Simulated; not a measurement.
A nudged elastic band was laid between two geometries of CH4 + Cl3In (9 atoms, charge 0, multiplicity 1).

These are results of RKS PBE0-D4/def2-SVP, not measurements.

| Item | Value |
| --- | --- |
| movable images | 9 |
| climbing image | yes |
| spring | 5.0 eV/Å² |
| optimiser | quadratic models (default) |
| start path | through a guess of the saddle point |
| force threshold | 0.03 eV/Å |
| iteration limit | 42 |
| end points | relaxed |

Initial state:

```xyz
9
Properties=species:S:1:pos:R:3
In -0.604 -0.104 -1.465
Cl 0.891 1.430 -2.376
Cl -0.134 -2.380 -1.584
Cl -2.718 0.610 -0.804
H 1.081 0.702 0.522
C 0.507 0.082 1.228
H 0.883 0.307 2.235
H -0.563 0.340 1.218
H 0.656 -0.987 1.025
```

Final state:

```xyz
9
Properties=species:S:1:pos:R:3
In -0.343 -0.551 -0.447
Cl 1.047 1.599 -1.722
Cl 0.065 -2.303 -1.952
Cl -2.149 0.808 -1.291
H -0.252 1.769 -1.873
C 0.322 -0.355 1.570
H 1.415 -0.246 1.567
H -0.146 0.533 2.014
H 0.041 -1.254 2.135
```

Q: Which bonds break or form, and what moves?

A: Bonds broken: H5–C6. Bonds formed: Cl2–H5. CH4 + Cl3In becomes CH4Cl3In.

Q: Give the energies along the band, and the barrier.

A: The run converged. The highest image is number 4 of 0 to 10, 1.78 eV above the first end and 0.89 eV above the last; the last end lies 0.89 eV above the first. A vibrational analysis at the climbing image gives one clearly imaginary mode, 1099i cm⁻¹: a first-order saddle point. The orbitals stay closed-shell, which can raise the energy where a bond breaks towards radicals; this wasn't checked here.

```
image  path coordinate (Å)  energy (eV)  H5–C6 (Å)  Cl2–H5 (Å)
    0                 0.00         0.00       1.10        2.99
    1                 0.55         0.02       1.10        2.79
    2                 1.10         0.16       1.10        2.42
    3                 1.65         0.81       1.16        2.02
    4                 2.20         1.78       1.53        1.53
    5                 2.97         1.30       2.26        1.30
    6                 3.74         1.13       2.98        1.29
    7                 4.51         1.10       3.47        1.29
    8                 5.28         1.06       3.82        1.29
    9                 6.05         0.95       3.96        1.30
   10                 6.82         0.89       4.09        1.32
```

Q: What is the geometry of the highest image?

A: 
```xyz
9
Properties=species:S:1:pos:R:3
In -0.673 -0.363 -0.922
Cl 1.188 1.384 -1.473
Cl -0.168 -2.417 -1.904
Cl -2.784 0.594 -1.176
H 0.891 0.790 -0.093
C 0.317 0.016 1.095
H 1.179 0.635 1.413
H -0.538 0.376 1.687
H 0.587 -1.014 1.373
```

Q: What are the harmonic wavenumbers there?

A: 1099i, 66, 90, 94, 101, 105, 229, 343, 371, 397, 468, 512, 783, 1030, 1140, 1311, 1399, 1520, 3040, 3131, 3196 cm⁻¹.

The band took 26 iterations and roughly 25 core-minutes.

The run took 13 min on 2 threads of Arm Neoverse V2, on a shared host, peak memory 0.33 GiB.
